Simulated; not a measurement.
## From O to Te: the HOMO–LUMO gap

One atom is swapped for its congeners: CHF3O `OC(F)(F)F`; CHF3S (trifluoromethanethiol) `FC(F)(F)S`; SeH(CF3); TeH(CF3). All are singlets with charge 0.

Shapes, held fixed at every level: PBE0-D4/def2-TZVP. Programs: an electronic-structure code. Values in eV.

```json
{"level": "SPW92/def2-TZVPP", "CHF3O": "8.50", "CHF3S": "5.40", "SeH(CF3)": "4.62", "TeH(CF3)": "3.45"}
{"level": "PBE-D4/def2-TZVPP", "CHF3O": "8.37", "CHF3S": "5.45", "SeH(CF3)": "4.66", "TeH(CF3)": "3.48"}
{"level": "B3LYP-D4/def2-TZVPP", "CHF3O": "10.54", "CHF3S": "7.29", "SeH(CF3)": "6.31", "TeH(CF3)": "4.93"}
{"level": "BHLYP-D4/def2-TZVPP", "CHF3O": "13.80", "CHF3S": "10.09", "SeH(CF3)": "8.89", "TeH(CF3)": "7.21"}
{"level": "PBE0-D4/def2-TZVPP", "CHF3O": "11.27", "CHF3S": "7.84", "SeH(CF3)": "6.85", "TeH(CF3)": "5.41"}
{"level": "wB97X-V/def2-TZVPP", "CHF3O": "15.79", "CHF3S": "12.56", "SeH(CF3)": "11.42", "TeH(CF3)": "9.75"}
{"level": "wB97M-V/def2-TZVPP", "CHF3O": "15.21", "CHF3S": "12.20", "SeH(CF3)": "11.12", "TeH(CF3)": "9.48"}
```

At wB97M-V/def2-TZVPP the HOMO–LUMO gap falls at every step, from 15.21 to 9.48 eV. Every level shows the same order. For atoms past krypton def2 sets carry core potentials with scalar relativity. Relativity is left out for Se unless named. Orbital gaps aren't excitation energies, and the LUMO depends on the basis.

Timing: 28 timed runs behind this (inputs of 6 atoms) needed 0.5 to 10 s of wall time each (median 1.8 s), on 2 to 4 threads of Arm Neoverse V2 (where recorded). Of these: PBE-D4/def2-TZVPP single point (4 runs), 1 to 1.5 s each; wB97M-V/def2-TZVPP single point (4 runs), 3 to 7 s each. Each time covers all that its run computed. Some hosts were shared, and the program was a development build.
